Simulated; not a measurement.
Reactions of C$_{2}$H$_{8}$InNS, SMILES `C[CH2][In]([NH2])[SH]`.

Calculated with an electronic-structure code (gas phase, PBE0-D4/def2-TZVP geometries, no zero-point term in ΔE). CBS: MP2 limit from def2 TZ/QZ plus the TZ coupled-cluster correction, frozen cores. This one scheme is used for every species. Functionals use def2-TZVPP. B3LYP here is the variant with VWN-RPA as its local correlation; programs differ in this. Elements past krypton have def2 core potentials. For Br, Ge, In outer-core shells are correlated without core-valence functions, which leaves a few kJ/mol of doubt a bond. Scalar relativity is left out up to krypton. One conformer a species, not always the lowest.

```json
{"reaction": "`C[CH2][In]([NH2])[SH]` + `C[O][Al]([OH])[OH]` → `C[O][In]([NH2])[SH]` + `C[CH2][Al]([OH])[OH]`", "B3LYP-D4 (kcal/mol)": "22.9", "CCSD(T)/CBS(def2) (kcal/mol)": "23.0"}
{"reaction": "`C[CH2][In]([NH2])[SH]` + H₂S → `[NH2][In]([SH])[SH]` + ethane", "B3LYP-D4 (kcal/mol)": "-27.6", "CCSD(T)/CBS(def2) (kcal/mol)": "-26.4"}
{"reaction": "`C[CH2][In]([NH2])[SH]` + `[OH][Al]([F])[SH]` → `[NH2][In]([SH])[SH]` + `C[CH2][Al]([OH])[F]`", "B3LYP-D4 (kcal/mol)": "-0.4", "CCSD(T)/CBS(def2) (kcal/mol)": "1.3"}
{"reaction": "`C[CH2][In]([NH2])[SH]` + `CCBO[SiH3]` → `[NH2][In]([SH])[O][SiH3]` + `CCBCC`", "B3LYP-D4 (kcal/mol)": "17.7", "CCSD(T)/CBS(def2) (kcal/mol)": "16.6"}
{"reaction": "`C[CH2][In]([NH2])[SH]` + `COB(Br)C(C)C` → `C[CH2][In]([NH2])[CH](C)C` + `COB(S)Br`", "B3LYP-D4 (kcal/mol)": "16.2", "CCSD(T)/CBS(def2) (kcal/mol)": "15.7"}
{"reaction": "`C[CH2][In]([NH2])[SH]` + `CC(O)F` → `[NH2][In]([F])[SH]` + `CCC(C)O`", "B3LYP-D4 (kcal/mol)": "-20.0", "CCSD(T)/CBS(def2) (kcal/mol)": "-21.4"}
{"reaction": "`C[CH2][In]([NH2])[SH]` + `CN(C)[SiH](O)O` → `C[CH2][In]([SH])[N](C)C` + `N[SiH](O)O`", "B3LYP-D4 (kcal/mol)": "1.3", "CCSD(T)/CBS(def2) (kcal/mol)": "0.4"}
{"reaction": "`C[CH2][In]([NH2])[SH]` + `[SH][Ge]([SH])([SH])[Cl]` → `C[CH2][In]([NH2])[Cl]` + `[SH][Ge]([SH])([SH])[SH]`", "B3LYP-D4 (kcal/mol)": "-3.9", "CCSD(T)/CBS(def2) (kcal/mol)": "-3.9"}
{"reaction": "`C[CH2][In]([NH2])[SH]` + `[SiH3]O[SiH2]Br` → `[NH2][In]([SH])[Br]` + `CC[SiH2]O[SiH3]`", "B3LYP-D4 (kcal/mol)": "-13.9", "CCSD(T)/CBS(def2) (kcal/mol)": "-12.2"}
```

Largest T1 diagnostic: 0.015, for `[NH2][In]([F])[SH]`.

Wall times of runs on species here (3 to 21 atoms): PBE0-D4/def2-TZVPP single point (27 runs), 0.25 to 23 s each on 2 to 4 threads, plus one NVIDIA H100 GPU for 8 of the runs; B3LYP-D4/def2-TZVPP single point (27 runs), 0.25 to 26 s each on 2 to 4 threads, plus one NVIDIA H100 GPU for 8 of the runs; PBE0-D4/def2-TZVP relaxation (27 runs), 0.6 s to 7 min each on 2 to 4 threads, plus one NVIDIA H100 GPU for 10 of the runs; PBE0-D4/def2-TZVP vibrational analysis (18 runs), 2.9 s to 6.7 min each on 2 to 4 threads, plus one NVIDIA H100 GPU for 2 of the runs. They ran on various AMD EPYC, Arm Neoverse and Intel Xeon processors (where recorded). Some hosts and some GPUs were shared with other jobs. The program was a development build.
